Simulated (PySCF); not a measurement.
NICS in rings of unrelated molecules.

Probes without a nucleus sit at each ring's centroid and 1 Å off its mean plane on both sides; NICS is minus the shielding there, NICSzz its component along the normal. Level: GIAO PBE0/pcSseg-1 (PySCF, non-relativistic, gas phase) on the GFN2-xTB geometries, one conformer each. Atom numbers follow the mapped SMILES.

Question: Order these rings by mean NICS(1)zz, lowest (most negative) first (ppm).
A. ring C3–C4–O5–C6–C7 in `[CH3:1][CH2:2][C@@H:3]1[CH2:4][O:5][CH2:6][C@@H:7]1[Cl:8]`
B. ring C3–C4–C5–O6–C7–C9 in `[CH2:1]=[CH:2][C@@H:3]1[CH2:4][CH2:5][O:6][C:7](=[O:8])[CH2:9]1`
C. ring C4–C5–C6–Si8–C9 in `[CH2:1]=[CH:2][CH2:3][C:4]1=[CH:5][C:6](=[O:7])[SiH2:8][C:9]1=[O:10]`
D. ring C2–C3–P4–C5–S8 in `[CH3:1][c:2]1[cH:3][p:4][c:5]([CH:6]=[O:7])[s:8]1`
E. ring N6–C7–N8–N9–C10 in `[CH3:1][C:2]([CH3:3])([CH3:4])[CH2:5][n:6]1[cH:7][n:8][n:9][cH:10]1`
F. ring C4–C5–O6–C7–C8–C9 in `[CH3:1][CH2:2][O:3][C:4]1=[CH:5][O:6][CH:7]=[CH:8][CH2:9]1`
G. ring C4–C5–C6–O7–C8 in `[CH3:1][CH2:2][CH2:3][c:4]1[cH:5][cH:6][o:7][cH:8]1`

Answer: E (-31.4), G (-26.5), D (-21.7), A (-5.0), C (-1.5), B (1.2), F (4.9).

```json
{"SMILES": "CC(C)(C)Cn1cnnc1", "ring": "5-membered ring with 3 N; formal bonds all aromatic", "NICS(0)": "-11.8", "NICS(1)": "-11.5", "NICS(1)zz": "-31.4", "HOMA": "0.89", "rms pucker (Å)": "0.00", "ring atoms with four or more neighbours": "0"}
{"SMILES": "CCCc1ccoc1", "ring": "5-membered ring with O; formal bonds all aromatic", "NICS(0)": "-11.9", "NICS(1)": "-10.2", "NICS(1)zz": "-26.5", "HOMA": "0.46", "rms pucker (Å)": "0.00", "ring atoms with four or more neighbours": "0"}
{"SMILES": "Cc1cpc(C=O)s1", "ring": "5-membered ring with P and S; formal bonds all aromatic", "NICS(0)": "-9.2", "NICS(1)": "-10.3", "NICS(1)zz": "-21.7", "HOMA": "0.76", "rms pucker (Å)": "0.00", "ring atoms with four or more neighbours": "0"}
{"SMILES": "CC[C@@H]1COC[C@@H]1Cl", "ring": "5-membered ring with O; formal bonds all single", "NICS(0)": "-6.9", "NICS(1)": "-3.7", "NICS(1)zz": "-5.0", "HOMA": "–", "rms pucker (Å)": "0.17", "ring atoms with four or more neighbours": "4"}
{"SMILES": "C=CCC1=CC(=O)[SiH2]C1=O", "ring": "5-membered ring with Si; formal bonds 1 double, 4 single", "NICS(0)": "9.8", "NICS(1)": "-0.8", "NICS(1)zz": "-1.5", "HOMA": "–", "rms pucker (Å)": "0.09", "ring atoms with four or more neighbours": "1"}
{"SMILES": "C=C[C@@H]1CCOC(=O)C1", "ring": "6-membered ring with O; formal bonds all single", "NICS(0)": "-1.8", "NICS(1)": "-2.1", "NICS(1)zz": "1.2", "HOMA": "–", "rms pucker (Å)": "0.21", "ring atoms with four or more neighbours": "4"}
{"SMILES": "CCOC1=COC=CC1", "ring": "6-membered ring with O; formal bonds 2 double, 4 single", "NICS(0)": "0.8", "NICS(1)": "-0.3", "NICS(1)zz": "4.9", "HOMA": "–", "rms pucker (Å)": "0.00", "ring atoms with four or more neighbours": "1"}
```

NICS(0) gives another order. The isotropic NICS(1) gives another order. HOMA uses Krygowski's 1993 parameters; it is left out where a ring has a four-coordinate atom, a triple bond, no multiple bond or a kind of bond without parameters. NICS(1) and NICS(1)zz are means over the two faces.

Run times: 7 timed runs behind this (PBE0/pcSseg-1 NMR shielding; inputs of 13 to 23 atoms) took 26 s to 3.3 min of wall time each (median 42 s), on one thread of various Arm Neoverse and Intel Xeon processors (where recorded). Some hosts were shared with other jobs.
